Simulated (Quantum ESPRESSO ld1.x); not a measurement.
The francium ion Fr1.5+, 85.5 electrons, occupied as [Xe] 4f13.5 5d10 6s2 6p6 (fractional occupations, a model configuration). All-electron calculation, Dirac Kohn-Sham, BLYP, spin-unpolarised, spherical densities, point nucleus; open shells are shared between the two j in proportion to 2j + 1. Program: ld1.x of Quantum ESPRESSO 7.5.

Normalised radial functions P(r) = r R(r) (large component), r in bohr:

```
   r/bohr * 5p1/2, o 5p3/2, + 5d5/2 (the largest magnitude, 1.35, reaches the edge; | marks zero, & curves that meet)
 0.001915                             &*
 0.002575                             &*
  0.00349                             &*
 0.004692                             +o*
 0.006308                             +o *
 0.008549                             + o*
  0.01149                             +  o *
  0.01558                             +   o *
  0.02094                             |+    o*
  0.02838                             | +    o*
  0.03816                             |  +  *o
  0.05131                             | *  &
  0.06954                         *  o|      +
  0.09349                   *  o      |        +
   0.1267                   o*        |     +
   0.1703                         o   &
   0.2309                    +        |       o   *
   0.3104                 +           |             *o
   0.4173                       +    *|    o
   0.5656        *     o              |        +
   0.7604  *o                         |                    +
    1.031        o  *                 |                     +
    1.386                   o  *      |              +
    1.878                          o* |     +
    2.525                             & +
    3.394                             &
      4.6                             &
    6.185                             &
```

5p1/2: eigenvalue -185.56 eV, 3 radial nodes at r = 0.0576, 0.171, 0.412 bohr, <r> = 0.783 bohr, 90 % of the charge inside 1.12 bohr. 5p3/2: eigenvalue -148.95 eV, 3 radial nodes at r = 0.0669, 0.190, 0.453 bohr, <r> = 0.865 bohr, 90 % of the charge inside 1.24 bohr. 5d5/2: eigenvalue -69.227 eV, 2 radial nodes at r = 0.171, 0.474 bohr, <r> = 1.03 bohr, 90 % of the charge inside 1.52 bohr.

Run time: the calculation behind this needed 0.95 s of wall time on one thread of Intel Xeon at 2.6 GHz. The host was shared with other jobs, which can slow a run.
